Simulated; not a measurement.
Isolated molecules relaxed with PBE0-D4/def2-TZVP; ΔE leaves out vibrations. CCSD(T)/CBS adds triple-zeta CCSD(T) − MP2 to the extrapolated MP2 energy (def2 sets, frozen cores). DFT in def2-TZVPP. B3LYP here is the variant with VWN-RPA as its local correlation; programs differ in this. For Ge, Se outer-core shells are correlated without core-valence functions, which leaves a few kJ/mol of doubt a bond. Scalar relativity is left out up to krypton. One conformer a species, not always the lowest.

Consider the ligand exchange at a Ge–Se bond: `O=C[Se][GeH3]` + `F[SiH]1CN1` → `F[SiH]1C[N]1[GeH3]` + `O=C[SeH]`.

`O=C[Se][GeH3]`:

Cartesian coordinates in Å:
```
O 1.648 0.909 0.045
C 1.636 -0.101 0.682
Se 0.131 -1.280 0.862
Ge -1.261 0.059 -0.514
H 2.510 -0.471 1.247
H -0.647 0.143 -1.913
H -1.420 1.438 0.129
H -2.596 -0.698 -0.538
```

`F[SiH]1CN1`:

Cartesian coordinates in Å:
```
F 2.171 0.008 -0.350
Si 0.737 0.611 -0.001
C -0.747 -0.299 -0.523
N -0.373 -0.218 0.938
H 0.927 2.057 0.188
H -1.715 0.133 -0.769
H -0.580 -1.261 -1.011
H -0.420 -1.030 1.529
```

`F[SiH]1C[N]1[GeH3]`:

Z-matrix (Å, degrees):
```
Si
C 1 1.817
N 1 1.665 2 51.2
F 1 1.591 2 121.8 3 -105.4
H 1 1.472 2 126.6 3 104.3
H 2 1.091 1 120.3 3 102.9
H 2 1.091 1 122.8 3 -102.3
Ge 3 1.823 1 160.6 2 174.5
H 8 1.535 3 107.2 1 2.9
H 8 1.540 3 109.7 1 123.3
H 8 1.541 3 109.0 1 -117.4
```

`O=C[SeH]`:

Z-matrix (Å, degrees):
```
C
O 1 1.189
Se 1 1.928 2 123.0
H 1 1.105 2 124.0 3 -180.0
H 3 1.469 1 93.4 2 179.9
```

| level | ΔE (kJ/mol) | difference from CCSD(T)/CBS |
| --- | --- | --- |
| PBE-D4 | 48.2 | 5.2 |
| r2SCAN-D4 | 45.7 | 2.7 |
| PBE0-D4 | 47.4 | 4.4 |
| B3LYP-D4 | 41.6 | -1.4 |
| ωB97X-V | 41.5 | -1.5 |
| ωB97M-V | 44.5 | 1.5 |
| B2PLYP | 40.5 | -2.5 |
| PBE | 48.7 | 5.7 |
| r2SCAN | 46.1 | 3.1 |
| PBE0 | 48.0 | 5.0 |
| B3LYP | 42.1 | -0.9 |
| HF/def2-TZVPP | 33.2 | -9.8 |
| MP2/def2-TZVPP | 39.3 | -3.7 |
| SCS-MP2/def2-TZVPP | 35.1 | -7.9 |
| CCSD/def2-TZVPP | 36.5 | -6.5 |
| CCSD(T)/def2-TZVPP | 37.8 | -5.2 |
| HF/def2-QZVPP | 31.9 | -11.1 |
| MP2/def2-QZVPP | 41.9 | -1.1 |
| SCS-MP2/def2-QZVPP | 37.2 | -5.8 |
| HF/CBS(def2) | 31.8 | -11.2 |
| MP2/CBS(def2) | 44.5 | 1.5 |
| CCSD/CBS(def2) | 41.7 | -1.3 |
| CCSD(T)/CBS | 43.0 | 0 |

Largest T1 diagnostic among the species: 0.015.

In def2-TZVPP, CCSD(T) changes the Hartree–Fock value by +4.6 kJ/mol (the triples alone add +1.3 kJ/mol) and MP2 changes it by +6.1 kJ/mol.

CCSD(T)/CBS has its own doubt, a few kJ/mol and more with outer-core shells, so smaller differences from it don't rank the levels.

Wall-clock times of runs on species here (5 to 11 atoms): PBE-D4/def2-TZVPP single point (4 runs), 2 to 2.8 s each; B3LYP-D4/def2-TZVPP single point (4 runs), 3 to 4.8 s each; wB97X-V/def2-TZVPP single point (4 runs), 6 to 8.5 s each; wB97M-V/def2-TZVPP single point (4 runs), 8.5 to 12 s each; PBE0-D4/def2-TZVP relaxation (4 runs), 23 to 31 s each; CCSD(T)/def2-TZVPP single point (4 runs), 36 s to 3 min each. They ran on 2 to 4 threads of various AMD EPYC and Arm Neoverse processors. The hosts were shared, so the times are rough. The program was a development build.
